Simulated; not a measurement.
Coulomb parameter of the 5d shell of the rhenium ion Re3+ in the model configuration [Xe] 4f14 5d2 6p2, as a second difference U = [E(n + 0.5) + E(n - 0.5) - 2 E(n)] / (0.5)^2 with all orbitals relaxed. "Bare": the charge of the atom changes with n. "Screened": the 6p shell takes up the change at fixed total charge, which measures U(5d,5d) + U(6p,6p) - 2 U(5d,6p). Calculated with a radial shooting solver on a logarithmic mesh with Libxc functionals: scalar-relativistic Kohn-Sham, SCAN, spin-unpolarised, spherical densities, finite nucleus; meta-GGA in the generalised Kohn-Sham scheme; Fermi nuclear charge, rms radius 5.3698 fm. Estimate both.

Answer. U(bare) = 12.612 eV, U(screened by 6p) = 1.778 eV, against the Slater integral F0(5d,5d) = 15.533 eV with frozen orbitals.

Run times: 5 timed runs behind this took 0.13 s of wall time each, on one thread (processor not recorded).
